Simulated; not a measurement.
Program: an electronic-structure code. Geometries: PBE0-D4/def2-TZVP. ΔE: electronic, gas phase. CCSD(T)/CBS is the MP2 limit (def2-TZVPP, def2-QZVPP) plus CCSD(T) − MP2 in def2-TZVPP, frozen cores. This one scheme is used for every species. Functionals use def2-TZVPP. HSE06 is defined as in plane-wave codes. One conformer a species, not always the lowest.

Consider the redistribution: `O[Si]([SiH3])(Cl)Cl` + `C=C[O][AlH][F]` → `C=C[Si](O)(Cl)Cl` + `[F][AlH][O][SiH3]`.

`O[Si]([SiH3])(Cl)Cl`:

```xyz
9

O     0.794    1.244   -1.259
Si   -0.046    0.818    0.067
Si   -0.122   -1.505    0.204
Cl    0.832    1.617    1.746
Cl   -1.944    1.604   -0.019
H     0.913    2.176   -1.458
H    -0.891   -1.869    1.421
H     1.261   -2.038    0.300
H    -0.797   -2.047   -1.002
```

`C=C[O][AlH][F]`:

```xyz
9

C    -0.381    1.872   -0.414
C     0.242    0.709   -0.290
O    -0.340   -0.388    0.231
Al    0.075   -1.988    0.553
F    -1.094   -2.922    1.226
H    -1.408    1.998   -0.095
H     0.142    2.716   -0.841
H     1.276    0.587   -0.613
H     1.488   -2.584    0.244
```

`C=C[Si](O)(Cl)Cl`:

```xyz
10

C    -1.313   -0.569    1.041
C    -0.993    0.303    0.090
Si    0.689    0.390   -0.632
O     1.610   -0.736    0.091
Cl    0.631    0.078   -2.656
Cl    1.498    2.254   -0.373
H    -2.313   -0.614    1.463
H    -0.587   -1.273    1.435
H    -1.748    0.993   -0.280
H     2.526   -0.826   -0.179
```

`[F][AlH][O][SiH3]`:

Cartesian coordinates in Å:
```
F -0.757 0.483 -2.753
Al -0.892 1.050 -1.215
O -0.140 0.221 0.023
Si 0.685 -0.792 0.995
H -1.720 2.349 -0.953
H 1.999 -0.191 1.342
H -0.088 -1.025 2.243
H 0.913 -2.096 0.318
```

CCSD(T)/CBS gives -192.1 kJ/mol.

Another level gave -163.8 kJ/mol. Which?
A. MP2/def2-TZVPP
B. BHLYP/def2-TZVPP
C. HSE06/def2-TZVPP
D. PBE-QIDH/def2-TZVPP

C. HSE06 -163.8, BHLYP -192.2, PBE-QIDH -185.1, MP2/def2-TZVPP -202.8 kJ/mol.

Largest T1 diagnostic among the species: 0.013.

From r2SCAN to r2SCAN0 (25 % exact exchange), in def2-TZVPP and without D4, ΔE moves by −6.5 kJ/mol. At CCSD(T), def2-SVP lies +20.2 kJ/mol from the extrapolated value and def2-TZVPP +1.1 kJ/mol.

CCSD(T)/CBS has its own doubt, a few kJ/mol and more with outer-core shells, so smaller differences from it don't rank the levels.

Wall-clock times of runs on species here (8 to 10 atoms): PBE0-D4/def2-TZVPP single point (4 runs), 2.8 to 12 s each on 2 to 4 threads, plus one NVIDIA H100 GPU for one of the runs; MP2/def2-QZVPP single point (3 runs), 11 to 20 s each on 2 to 4 threads, plus one NVIDIA H100 GPU for one of the runs; PBE0-D4/def2-TZVP relaxation (4 runs), 23 to 47 s each on 2 to 4 threads, plus one NVIDIA H100 GPU for one of the runs; PBE0-D4/def2-TZVP vibrational analysis (4 runs), 77 s to 2.2 min each on 2 to 4 threads, plus one NVIDIA H100 GPU for one of the runs. They ran on various AMD EPYC, Arm Neoverse and Intel Xeon processors. The hosts and some GPUs were shared, and the program was a development build.
